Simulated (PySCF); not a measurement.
# How the electrostatic solvation energy scales with the dielectric constant

System: HF2GaS (SMILES [F][Ga]([F])[SH]), singlet, at a GFN2-xTB geometry (such geometries of metal compounds can be far from the true shape). Level: PySCF with PBE0/cc-pVDZ. Sums are taken with unrounded values, so a last digit can differ.

IEF-PCM at a fixed geometry gives E(solvent) - E(gas) = -7.72 kcal/mol in acetonitrile (ε = 35.688). Other solvents: dichloromethane (ε = 8.93), toluene (ε = 2.3741).

### Question
Estimate the other solvents by scaling with f(ε) = (ε - 1)/(2ε + 1) (Onsager, for a dipole).

### Answer
f = 0.4793 for acetonitrile; each estimate is -7.72 × f(ε)/0.4793.
| solvent | f(ε) | estimate (kcal/mol) | IEF-PCM run (kcal/mol) |
|---|---|---|---|
| dichloromethane | 0.4205 | -6.77 | -6.72 |
| toluene | 0.2390 | -3.85 | -3.75 |
The scaling leaves out higher multipoles, the cavity's shape and the solute's polarisation. Cavity and dispersion terms are in neither column.
